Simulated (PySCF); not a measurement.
Compound: C6H6ClO (doublet state).
Geometry (GFN2-xTB, Å), atoms numbered from 1 in this order:
```
atom  x, y, z in Å
C1    -2.3654   -0.2375   -0.4094
O2    -1.2253   -1.0480   -0.2298
C3    -0.0568   -0.4391   -0.0202
C4     0.2438    0.9288    0.0520
C5     1.6054    1.0134    0.2871
Cl6    2.5024    2.4419    0.4603
C7     2.1696   -0.3075    0.3652
C8     1.1544   -1.1936    0.1770
H9    -3.2011   -0.9183   -0.5612
H10   -2.5503    0.3815    0.4730
H11   -2.2538    0.4097   -1.2839
H12   -0.4321    1.7540   -0.0521
H13    3.2052   -0.5219    0.5409
H14    1.2033   -2.2638    0.1691
```

The hyperfine couplings belong to this conformer and change with its torsions.

Identity: `C1=C(C=C([CH]1)OC)Cl` [radical].

Method used: PySCF, UKS B3LYP, pcH-1 on C Cl H O, non-relativistic, mean-field spin-orbit, GIAO. Geometry: GFN2-xTB, one conformer, isolated molecule. Couplings are sensitive to structure, and on GFN2-xTB geometries they can be far from those on DFT ones. Stability of the SCF solution: not tested.

Q: Break the g tensor into its mass correction, gauge correction and orbital-Zeeman/spin–orbit terms.

A: 
| Δg (ppm) | 1 | 2 | 3 |
| --- | --- | --- | --- |
| relativistic mass correction | -195 | -195 | -195 |
| gauge correction | -4 | 40 | 43 |
| orbital Zeeman/spin–orbit | -272 | 3799 | 4311 |
| total | -471 | 3644 | 4160 |

So g = 2.00185, 2.00596, 2.00648 and g_iso = 2.00476; the tensor is close to axial: the two nearest values differ by 11 % of g3 − g1. Axes: g2 points within 8° of the C4–C5 bond and g3 points within 9° of the C3–C4 bond.

Q: At 94.001 GHz, how far is the centre of the isotropic spectrum from where a free electron (g = 2.002319) resonates?

A: B = hν/(g μB) with μB/h = 13.99624 MHz/mT gives 3354.19 mT for the free electron and 3350.10 mT at g_iso, 4.09 mT lower.

Q: How much does each term add to the isotropic shift?

A: The orbital-Zeeman/spin–orbit term 2612, the mass correction -195 and the gauge correction 26 ppm, for a total of 2444 ppm. The orbital-Zeeman/spin–orbit term is the largest in size. The mass correction is the same along every axis, so the anisotropy comes from the other two: their spans along these axes are 48 (gauge) and 4583 ppm (orbital Zeeman/spin–orbit).

Q: What effective moment and Curie constant follow for a powder?

A: With the mean of g² = 4.0191 and S(S+1) = 0.75: μ_eff = √(⟨g²⟩S(S+1)) = 1.736 μB and χT = 0.12505·⟨g²⟩·S(S+1) = 0.377 cm³ K/mol (cgs; spin-Hamiltonian part alone).

Q: In a frozen sample, at which fields do the three g values resonate at 9.5, 34, 94 and 263 GHz (hyperfine left aside), and which band first spreads them over more than twice a line width of 1.0 mT?

A: 
```tsv
band	GHz	B(g3) mT	B(g2) mT	B(g1) mT	spread mT
X	9.5	338.28	338.37	339.06	0.78
Q	34.0	1210.69	1211.00	1213.49	2.80
W	94.0	3347.20	3348.06	3354.94	7.74
J	263.0	9365.04	9367.45	9386.70	21.66
```

The spread grows in proportion to the frequency. Q band is the first where it exceeds 2.0 mT.

The largest Mulliken spin populations are on C5 (+0.39), C3 (+0.36), C4 (-0.14) and C8 (+0.11). The positive populations add up to 1.16 and the negative ones to -0.16, together 2S = 1.

The HOMO–LUMO gaps are 6.63 eV among the α and 2.83 eV among the β orbitals.

Hardware: an Intel Xeon at 2.50 GHz with one thread (shared host). Cost: 2.8 min wall (grids of density and orbitals included), 0.97 GiB resident at most.

The SMILES draws the unpaired electron on C8; the largest computed Mulliken spin population is on C5 (0.39 against 0.11).
